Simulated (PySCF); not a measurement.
H$_{4}$Si, triplet, geometry from GFN2-xTB (a higher spin typed on purpose: for a closed-shell molecule this is an excited state); B3LYP/pcseg-1 (PySCF).

Starting point, a job that works:

The PySCF input:
```python
from pyscf import gto, scf, dft

mol = gto.Mole()
mol.atom = '''
    Si   -0.00000000   -0.00000000   -0.00000000
    H     0.21636537    1.47416717   -0.01722191
    H    -1.34501321    0.20450964    0.60777848
    H     1.34501321   -0.20450964   -0.60777848
    H    -0.21636537   -1.47416717    0.01722191
'''
mol.basis = 'pcseg-1'
mol.spin = 2
mol.verbose = 4
mol.build()

mf = dft.UKS(mol)
mf.xc = 'b3lyp'
mf.kernel()
```

It converges to -291.72032 Eh.

Edit:
```diff
 mol.basis = 'pcseg-1'
-mol.spin = 2
+mol.spin = 4
 mol.build()
```

### Question
What does the program do after this edit?

### Answer
The spin was typed as 4, another state of the same parity. The run ends without an error, but with the wrong result: -291.43228 Eh against -291.72032 Eh for the correct input (180.7 kcal/mol). Signs: electrons (alpha, beta) 11, 7 in place of 10, 8; <S^2> 6.01 in place of 2.00.

Edit:
```diff
-mf = dft.UKS(mol)
+mf = dft.RKS(mol)
 mf.xc = 'b3lyp'
```

### Question
What does the program do after this edit?

### Answer
A restricted method was typed for an open shell. The run ends without an error, but with the result of another method (restricted open-shell): -291.71884 Eh against -291.72032 Eh for the correct input (0.93 kcal/mol).

Edit:
```diff
 mf = dft.UKS(mol)
-mf.xc = 'b3lyp'
+mf0 = mf
+mf = mf0.density_fit(auxbasis='def2-universal-jkfit')
+mf0.xc = 'b3lyp'
 mf.kernel()
```

### Question
What happens when this is run?

### Answer
xc was set on the first object after density_fit() had made a second one. The run ends without an error, but with the wrong result: -290.49586 Eh against -291.72032 Eh for the correct input (768.4 kcal/mol). Signs: functional in use LDA,VWN in place of b3lyp.

Edit:
```diff
 mol.basis = 'pcseg-1'
-mol.spin = 2
+mol.spin = 3
 mol.build()
```

### Question
Predict the outcome of the edited job.

### Answer
spin was given the multiplicity 2S+1, but PySCF reads 2S. The program stops before any SCF cycle: `RuntimeError: Electron number 18 and spin 3 are not consistent`.
